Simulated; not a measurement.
The numbers below are computed, except where a source is named.
All-electron atom: Ac+ in [Rn] 7s1 7p1 (not the ground configuration). Code: a radial shooting solver on a logarithmic mesh with Libxc functionals. Model: scalar-relativistic Kohn-Sham, LDA (Slater exchange, Perdew-Wang correlation), spin-unpolarised, spherical densities, point nucleus.

Normalised radial functions P(r) = r R(r), r in bohr:

| r | 6p |
|---|---|
| 0.002062 | 0.0058 |
| 0.002439 | 0.0075 |
| 0.002862 | 0.0097 |
| 0.003358 | 0.0125 |
| 0.003973 | 0.0162 |
| 0.004662 | 0.0207 |
| 0.005471 | 0.0264 |
| 0.006472 | 0.0338 |
| 0.007595 | 0.0424 |
| 0.008913 | 0.0529 |
| 0.01046 | 0.0652 |
| 0.01237 | 0.0801 |
| 0.01452 | 0.0959 |
| 0.01704 | 0.1126 |
| 0.02016 | 0.1297 |
| 0.02365 | 0.1434 |
| 0.02776 | 0.1521 |
| 0.03283 | 0.1518 |
| 0.03853 | 0.1388 |
| 0.04522 | 0.1097 |
| 0.05306 | 0.0628 |
| 0.06277 | -0.0042 |
| 0.07366 | -0.0780 |
| 0.08644 | -0.1491 |
| 0.1023 | -0.2013 |
| 0.12 | -0.2091 |
| 0.1408 | -0.1616 |
| 0.1666 | -0.0518 |
| 0.1955 | 0.0885 |
| 0.2294 | 0.2217 |
| 0.2692 | 0.2961 |
| 0.3185 | 0.2658 |
| 0.3737 | 0.1245 |
| 0.4386 | -0.0908 |
| 0.5188 | -0.3163 |
| 0.6088 | -0.4418 |
| 0.7144 | -0.4167 |
| 0.8451 | -0.2172 |
| 0.9918 | 0.0885 |
| 1.164 | 0.4200 |
| 1.366 | 0.6885 |
| 1.616 | 0.8361 |
| 1.896 | 0.8325 |
| 2.225 | 0.7152 |
| 2.632 | 0.5274 |
| 3.089 | 0.3441 |
| 3.625 | 0.1956 |
| 4.288 | 0.0920 |
| 5.032 | 0.0376 |
| 5.905 | 0.0126 |
| 6.929 | 0.0034 |
| 8.197 | 0.0006 |
| 9.619 | 0.0001 |
| 11.29 | 0.0000 |
| 13.35 | 0.0000 |
| 15.67 | 0.0000 |

6p: eigenvalue -28.402 eV, 4 radial nodes at r = 0.0622, 0.177, 0.411, 0.950 bohr, <r> = 1.95 bohr, 90 % of the charge inside 2.80 bohr.

Time and hardware: the calculation behind this needed 0.18 s on one thread (processor not recorded).
